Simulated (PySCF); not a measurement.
Isomers of C5H8F4O, one conformer each; single-point electronic energies without zero-point terms and without any empirical dispersion term.

Computed with PySCF at PBE0/pcSseg-1, non-relativistic, each on one gas-phase PBE0-D3(BJ)/def2-SVP geometry that isn't relaxed in the solvent. The solvent is an IEF-PCM continuum (cavity from Bondi-type radii × 1.2). Specific hydrogen bonds and non-electrostatic terms are outside this model.

```tsv
isomer	relative energy, gas (kJ/mol)	dipole (D)
`C[C@@H](F)OCCC(F)(F)F`	0.0	3.38
`C(C)O[C@@H](F)CC(F)(F)F`	3.9	1.65
`CC(C)O[C@H](F)C(F)(F)F`	21.8	3.30
`FCCCOCC(F)(F)F`	56.7	1.34
`CCOC[C@H](F)C(F)(F)F`	68.4	3.05
```

Q: How do the relative energies look in benzene (ε = 2.271)?

A: 
```
                   isomer  relative energy, solvent (kJ/mol)  E(solvent) − E(gas) (kJ/mol)  dipole in solvent (D)
  `C[C@@H](F)OCCC(F)(F)F`                                0.0                         -11.0                   3.73
`C(C)O[C@@H](F)CC(F)(F)F`                                5.2                          -9.7                   1.76
 `CC(C)O[C@H](F)C(F)(F)F`                               24.5                          -8.3                   3.61
         `FCCCOCC(F)(F)F`                               57.4                         -10.4                   1.43
   `CCOC[C@H](F)C(F)(F)F`                               70.4                          -9.0                   3.27
```

The order is unchanged. Conformers: `[CH3:1][C@@H:2]([F:3])[O:4][CH2:5][CH2:6][C:7]([F:8])([F:9])[F:10]` with C1–C2–O4–C5 174°, C2–O4–C5–C6 86°, O4–C5–C6–C7 61°; `[CH3:1][CH2:2][O:3][C@@H:4]([F:5])[CH2:6][C:7]([F:8])([F:9])[F:10]` with C1–C2–O3–C4 178°, C2–O3–C4–F5 73°, O3–C4–C6–C7 69°; `[CH3:1][CH:2]([CH3:3])[O:4][C@H:5]([F:6])[C:7]([F:8])([F:9])[F:10]` with C1–C2–O4–C5 -148°, C2–O4–C5–F6 -79°; `[F:1][CH2:2][CH2:3][CH2:4][O:5][CH2:6][C:7]([F:8])([F:9])[F:10]` with F1–C2–C3–C4 -59°, C2–C3–C4–O5 -62°, C3–C4–O5–C6 162°, C4–O5–C6–C7 81°; `[CH3:1][CH2:2][O:3][CH2:4][C@H:5]([F:6])[C:7]([F:8])([F:9])[F:10]` with C1–C2–O3–C4 -72°, C2–O3–C4–C5 -168°, O3–C4–C5–F6 -171°. `C[C@@H](F)OCCC(F)(F)F` gains most from the continuum, and it has the largest gas-phase dipole. The gains span 2.7 kJ/mol, the gas-phase energies 68.4 kJ/mol.

Time and hardware: 10 timed runs behind this (PBE0/pcSseg-1 NMR shielding; inputs of 18 atoms) needed 45 s to 2.2 min of wall time each (median 99 s), on one thread of Arm Neoverse V1 or Intel Xeon at 2.5 GHz. The hosts were shared, so the times are rough.
